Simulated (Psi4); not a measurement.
I₃Sb (SMILES [I][Sb]([I])[I]), singlet, at a GFN2-xTB geometry (all electrons, no relativity); SCAN/STO-3G (Psi4).

This input is right and runs as meant.

Here is a job for Psi4.
```
memory 2 GB

molecule mol {
0 1
Sb    0.012942    0.000905    1.012476
I    -1.868655   -1.503724   -0.299579
I    -0.373824    2.366280   -0.322147
I     2.230025   -0.863427   -0.352543
}

set {
  basis sto-3g
  reference rks
  scf_type pk
}

energy('scan')
print_variables()
```

It converges to -26814.63961 Eh.

Edit:
```diff
 set {
-  basis sto-3g
+  basis 6-311g**
   reference rks
```

### Question
What does the program do after this edit?

### Answer
6-311G** has no functions for one of the elements. The program stops before any SCF cycle: `psi4.driver.qcdb.exceptions.BasisSetNotFound: BasisSet::construct: Unable to find a basis set for atom 1 for key BASIS among:`.

Edit:
```diff
 0 1
-Sb    0.012942    0.000905    1.012476
-I    -1.868655   -1.503724   -0.299579
-I    -0.373824    2.366280   -0.322147
-I     2.230025   -0.863427   -0.352543
+Sb    0.01294198    0.00090519    1.01247550
+Sb    0.01294198    0.00090519    1.01247550
+I    -1.86865509   -1.50372426   -0.29957913
+I    -0.37382384    2.36628049   -0.32214675
+I     2.23002532   -0.86342726   -0.35254300
 }
```

### Question
What does the program do after this edit?

### Answer
The line of atom 1 was pasted twice. The program stops before any SCF cycle: `qcelemental.exceptions.ValidationError: Following atoms are too close: [(0, np.int64(1), np.float64(0.0))]`.

Edit:
```diff
   scf_type pk
+  frozen_core df
 }
```

### Question
What does the program do after this edit?

### Answer
An option was typed that Psi4 doesn't have. The program stops before any SCF cycle: `Fatal Error: FROZEN_CORE is not a valid option.`.

Edit:
```diff
 0 1
-Sb    0.012942    0.000905    1.012476
-I    -1.868655   -1.503724   -0.299579
-I    -0.373824    2.366280   -0.322147
-I     2.230025   -0.863427   -0.352543
+Sb    0.01294198    0.00090519
+I    -1.86865509   -1.50372426   -0.29957913
+I    -0.37382384    2.36628049   -0.32214675
+I     2.23002532   -0.86342726   -0.35254300
 }
```

### Question
What happens when this is run?

### Answer
The z coordinate of atom 1 was lost. The program stops before any SCF cycle: `qcelemental.exceptions.MoleculeFormatError: Unprocessable Molecule remnants under [psi4, xyz, xyz+, psi4+]:`.
